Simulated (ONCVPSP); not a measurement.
**Logarithmic derivatives: barium, ONCV**

- Element: barium (Ba)
- Generator: ONCVPSP 4.0.1
- Type: optimised norm-conserving Vanderbilt (ONCV)
- Functional: BLYP
- Relativity: scalar-relativistic
- Frozen core: [Kr] 4d10
- Valence charge: 10
- Reference configuration: 5s2 5p6 6s2
- Partial waves: 5s+6s: rc 2.55 bohr, ncon 3, nbas 6, qcut 4.4 1/bohr, 2 projectors; 5p: rc 2.60 bohr, ncon 5, nbas 9, qcut 6.5 1/bohr, 3 projectors, debl 3.7 Ha; d scattering state at 0.14 Ha: rc 2.25 bohr, ncon 4, nbas 8, qcut 5 1/bohr, 2 projectors, debl 3 Ha
- Local potential: polynomial inside 2.20 bohr (lpopt 5, dvloc0 0 Ha)
- Core correction: none

In the d channel the program set the typed energies aside and used 0.050, 3.050 Ha.

The phase is arctan(r·R′/R) of the radial function R(r), unwrapped; energies in Ha, scanned from -3 to 5 Ha. A pole is an energy at which the radial function vanishes at the test radius. The pseudo phase is shifted by a multiple of π to meet the all-electron one at the reference energy, and phase errors are pseudo minus all-electron; the curves can meet again beyond the range given. Levels narrower than the energy grid can be missing from the lists of poles.

| channel | radius (bohr) | reference energy (Ha) | poles, all-electron | poles, pseudo | unbroken range about the reference energy with phases within 0.05 rad | phase error 1 Ha above the reference energy (rad) |
| --- | --- | --- | --- | --- | --- | --- |
| s | 2.58 | -0.11 | -1.01, 2.96 | -1.01, 2.60, 4.00 | below 2.7 | -0.008 |
| p | 2.64 | -0.68 | -0.33, 3.47 | -0.33, 3.47 | the whole range | -0.000 |
| d | 2.29 | 0.05 | 1.46 | 1.46 | the whole range | -0.001 |

Note: no bound ghost flagged; GHOST(+) flagged for s at 92.7 eV.

Phases in the d channel:

| E (Ha) | all-electron | pseudo |
| --- | --- | --- |
| -2.98 | 1.349 | 1.336 |
| -2.54 | 1.314 | 1.308 |
| -2.10 | 1.272 | 1.267 |
| -1.66 | 1.209 | 1.205 |
| -1.22 | 1.099 | 1.095 |
| -0.78 | 0.852 | 0.848 |
| -0.34 | 0.098 | 0.095 |
| 0.10 | -0.942 | -0.942 |
| 0.54 | -1.317 | -1.318 |
| 0.98 | -1.472 | -1.472 |
| 1.42 | -1.563 | -1.564 |
| 1.86 | -1.637 | -1.637 |
| 2.30 | -1.714 | -1.715 |
| 2.74 | -1.827 | -1.828 |
| 3.18 | -2.077 | -2.077 |
| 3.62 | -3.025 | -3.045 |
| 4.06 | -4.138 | -4.162 |
| 4.50 | -4.426 | -4.444 |
| 4.94 | -4.538 | -4.555 |

The ONCVPSP run behind this took 5.2 s of wall time on one thread (processor not recorded).
